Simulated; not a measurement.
Program: an electronic-structure code.

Input file:

```yaml
crystal:
  periodic: [false, false, false]
  atoms:
    - { symbol: Sn, position_ang: [-0.038798, 0.04794, 0.000471] }
    - { symbol: C, position_ang: [0.063882, -0.099015, 2.072025] }
    - { symbol: H, position_ang: [-0.76884, 0.45826, 2.56429] }
    - { symbol: H, position_ang: [-0.064808, -1.197841, 2.345539] }
    - { symbol: H, position_ang: [1.055831, 0.224597, 2.471936] }
    - { symbol: Cl, position_ang: [2.242506, 0.092355, -0.702747] }
    - { symbol: H, position_ang: [-0.774896, 1.267554, -0.693899] }
    - { symbol: Cl, position_ang: [-1.145818, -1.904955, -0.69206] }
basis:
  gaussian: { orbitals: def2-SVP }
hamiltonian:
  xc: hf
md:
  timestep: 4.0
  n_steps: 25
  ensemble: NVE
  temperature: 1500.0
  initial_velocities: maxwell_boltzmann
  seed: 515701
```

Command:

```bash
$ dft run input.yaml --threads 1 --pin off --max-ram 2048MiB --backend cpu --events-out ev --progress --plain --runs-dir out
```

Q: What happens when this is run?

A: The input was rejected before any iteration.

```
Error: YAML parse error: error: line 19 column 13: unknown variant `NVE`, expected one of nve, nve_milne, nvt_langevin, nvt_nose_hoover, npt_langevin
  --> <input>:19:13
   |
17 |   timestep: 4.0
18 |   n_steps: 25
19 |   ensemble: NVE
   |             ^ unknown variant `NVE`, expected one of nve, nve_milne, nvt_langevin, nvt_nose_hoover, npt_langevin
20 |   temperature: 1500.0
21 |   initial_velocities: maxwell_boltzmann
```

Run time: the run behind this (8 atoms in its input) lasted 0.02 s of wall time on one thread of Arm Neoverse V1. The host was shared, and the program was a development build.
